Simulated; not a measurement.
Reactions of C₂H₈BNSi (`CN1CB[SiH2]1`).

Calculated with an electronic-structure code (gas phase, PBE0-D4/def2-TZVP geometries, no zero-point term in ΔE). CBS: MP2 limit from def2 TZ/QZ plus the TZ coupled-cluster correction, frozen cores. This one scheme is used for every species, atoms too. DFT in def2-TZVPP. Open shells (•) are unrestricted, without spin–orbit coupling. Spin–orbit coupling would lower the free atoms: a little for B, C, Si. def2 core potentials past Kr. For Au, Se outer-core shells are correlated without core-valence functions, so the limit isn't a true one: a few kJ/mol of doubt a bond, and 10 to 20 or more in all where bonds break to atoms. Scalar relativity is left out up to krypton. Each species was taken in one conformer, which may not be the lowest.

| reaction | MP2/CBS(def2) (kJ/mol) | PBE0-D4 (kJ/mol) | B2PLYP (kJ/mol) |
| --- | --- | --- | --- |
| `CN1CB[SiH2]1` → `B1CN[SiH2]1` + `[CH2]` (triplet) | 425 | 414 | 406 |
| `CN1CB[SiH2]1` → `CN1B[SiH]1C` | -163 | -153 | -159 |
| `CN1CB[SiH2]1` → `C=NBC[SiH3]` | -140 | -135 | -157 |
| `CN1CB[SiH2]1` → `C=C([SiH3])BN` | -200 | -180 | -205 |
| `CN1CB[SiH2]1` → B• + 2 C• + 8 H• + N• + Si• | 4719 | 4713 | 4638 |
| `CN1CB[SiH2]1` + `[SH][Au]` → `C[S][Au]` + `B1CN[SiH2]1` | -13 | -4 | -7 |
| `CN1CB[SiH2]1` → `C=NB(C)[SiH3]` | -122 | -129 | -145 |
| `CN1CB[SiH2]1` + `C[Se][SiH2]O` → `CO[SiH2][Se]C` + `B1CN[SiH2]1` | 32 | 30 | 28 |
| `CN1CB[SiH2]1` → `C=CB(N)[SiH3]` | -169 | -162 | -181 |
| `CN1CB[SiH2]1` → `BN([SiH3])C=C` | -179 | -155 | -184 |

Problem. Give the CCSD(T)/CBS values in the same order. (Estimate.)

Solution. Computed: 413, -156, -144, -200, 4671, -8, -131, 28, -176, -178 kJ/mol.

Largest T1 diagnostic: 0.025, for `[SH][Au]`, so its coupled-cluster energy is less sure.

Wall times of runs on species here (3 to 13 atoms): PBE0-D4/def2-TZVPP single point (13 runs), 0.5 to 4 s each on 2 to 4 threads, plus one NVIDIA H100 GPU for 2 of the runs; CCSD(T)/def2-TZVPP single point (13 runs), 1 s to 3.8 min each on 2 to 4 threads, plus one NVIDIA H100 GPU for 2 of the runs. They ran on various AMD EPYC, Arm Neoverse and Intel Xeon processors (where recorded). Some hosts and some GPUs were shared, and the program was a development build.
